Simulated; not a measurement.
Someone proposes this structure and relaxes it. CH8OSi2 (intended: SMILES C[SiH2][SiH2]O), all coordinates scaled by 0.85.

```xyz
12

C     -1.3596     0.8017     0.1865
Si    -0.6879    -0.6045    -0.1092
Si     1.1836    -0.3728    -0.3198
O      1.7402     0.1960     0.9025
H     -2.2898     0.6893     0.2917
H     -1.1927     1.3870    -0.5337
H     -0.9949     1.1638     0.9771
H     -0.9064    -1.3796     0.8464
H     -1.1692    -1.0844    -1.1578
H      1.3983     0.4019    -1.2769
H      1.7167    -1.4801    -0.5476
H      2.5618     0.2816     0.7408
```
Charge 0, spin multiplicity 1.

Method: B3LYP (VWN5)/def2-TZVP, restricted.

After 15 energy evaluations the energy has fallen by 223.5 kcal/mol and the intended bonds are there. The end point (C1): minimum.

Final geometry:
Bond lengths (Å): C1–Si2 1.885, C1–H5 1.092, C1–H6 1.092, C1–H7 1.092, Si2–Si3 2.351, Si2–H8 1.487, Si2–H9 1.489, Si3–O4 1.664, Si3–H10 1.491, Si3–H11 1.490, O4–H12 0.961; angles (°): Si2–C1–H5 110.7, Si2–C1–H6 111.0, Si2–C1–H7 110.7, H5–C1–H6 108.1, H5–C1–H7 108.2, H6–C1–H7 108.0, C1–Si2–Si3 112.6, C1–Si2–H8 110.1, C1–Si2–H9 110.2, Si3–Si2–H8 109.1, Si3–Si2–H9 107.4, H8–Si2–H9 107.3, Si2–Si3–O4 106.9, Si2–Si3–H10 111.1, Si2–Si3–H11 111.2, O4–Si3–H10 110.5, O4–Si3–H11 110.9, H10–Si3–H11 106.2, Si3–O4–H12 118.3.

Bonds are judged by distance (1.2 times the sum of covalent radii, 1.32 for bridging hydrogen, 1.5 where pieces are held stiffly; atoms across a flat four-ring of two O, N, S or halogen bridges, and doubly bridged s-block atoms, are not joined).
